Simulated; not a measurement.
The numbers below are computed, except where a source is named.
Species: Ca4+. Configuration: [Ne] 3s2 3p4.

Code: a radial shooting solver on a logarithmic mesh with Libxc functionals. Model: Dirac Kohn-Sham, PBE, spin-unpolarised, spherical densities, point nucleus; open shells fill j = l - 1/2 first.

Energy parts (eV):
total: -18375.193
kinetic: 18523.716
electron-nucleus: -42791.402
Hartree: 6828.183
exchange-correlation: -935.690

Orbitals (lengths in bohr, moments of r in powers of bohr; <r^-3> diverges for s and p1/2):
| orbital | occ. | eigenvalue (eV) | <r^-3> | <1/r> | <r^4> |
|---|---|---|---|---|---|
| 1s1/2 | 2 | -4008.740 | - | 19.74 | 0.0001625 |
| 2s1/2 | 2 | -471.9427 | - | 4.062 | 0.04341 |
| 2p1/2 | 2 | -395.0595 | - | 3.987 | 0.03566 |
| 2p3/2 | 4 | -391.3539 | 185.1 | 3.946 | 0.03661 |
| 3s1/2 | 2 | -97.4984 | - | 1.279 | 2.945 |
| 3p1/2 | 2 | -77.6789 | - | 1.179 | 3.938 |
| 3p3/2 | 2 | -77.2155 | 23.28 | 1.172 | 4.013 |

The highest occupied level is 3p3/2 at -77.215 eV. Summed over all electrons, <r^2> = 10.12 bohr^2, which gives a Langevin (diamagnetic) susceptibility term of -8.01 x 10^-6 cm^3/mol. The density falls to 0.001 e/bohr^3 at r = 2.66 bohr.

The run behind this took 0.09 s of wall time on one thread of Arm Neoverse N1. The host was shared with other jobs.
